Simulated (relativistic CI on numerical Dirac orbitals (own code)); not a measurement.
Radial parameters of Lv LXX

Method of calculation: Dirac-Coulomb-Breit CI, separate exchange-only KLI orbitals for each configuration, model QED, unscaled Slater integrals (own radial code, finite nucleus).

Slater integrals F^k, G^k are unscaled and averaged over j, outside the closed core [Ar] 3d10; ζ comes from projecting the Hamiltonian with its Breit term on Σ l·s of the shell.

- 4s2 4p6 4d10 4f: ζ(4f) = 129530 cm⁻¹; <r>(4f) = 0.2101, <r^2>(4f) = 0.04983 (bohr units).
- 4s2 4p6 4d9 4f2: ζ(4d) = 568530, F^2(4f,4f) = 511220, F^4(4f,4f) = 336860, F^6(4f,4f) = 247580, F^2(4d,4f) = 436450, F^4(4d,4f) = 282120, G^1(4d,4f) = 417840, G^3(4d,4f) = 296290, G^5(4d,4f) = 220200, ζ(4f) = 128900 cm⁻¹; <r>(4d) = 0.2298, <r^2>(4d) = 0.06065, <r>(4f) = 0.2103, <r^2>(4f) = 0.04993 (bohr units).
- 4s2 4p5 4d10 4f2: ζ(4p) = 5.7636e+06, F^2(4f,4f) = 511270, F^4(4f,4f) = 336890, F^6(4f,4f) = 247600, F^2(4p,4f) = 448700, G^2(4p,4f) = 345220, G^4(4p,4f) = 255650, ζ(4f) = 128630 cm⁻¹; <r>(4p) = 0.2242, <r^2>(4p) = 0.0576, <r>(4f) = 0.2103, <r^2>(4f) = 0.04992 (bohr units).

Averages of the first 10 configurations, taken without configuration mixing, which lowers the lowest level and can move excited configurations by several eV; other configurations of the list can lie among them:

```
     Configuration  Parity  States  Average energy above the lowest level (eV)
   4s2 4p6 4d10 4f     odd      14                                        33.0
   4s2 4p6 4d9 4f2    even     910                                       558.6
  4s2 4p5 4d10 4f2     odd     546                                      1407.0
   4s2 4p6 4d10 5s    even       2                                       875.5
  4s2 4p4 4d10 4f3     odd    5460                                      2783.2
   4s2 4p6 4d10 5p     odd       6                                      1297.8
 4s2 4p6 4d9 4f 5s     odd     280                                      1395.0
   4s 4p6 4d10 4f2    even     182                                      2374.6
4s2 4p6 4d8 4f2 5s    even    8190                                      1919.7
   4s2 4p6 4d10 5d    even      10                                      1673.5
```

The run behind this took 1.6 s on one thread (processor not recorded).
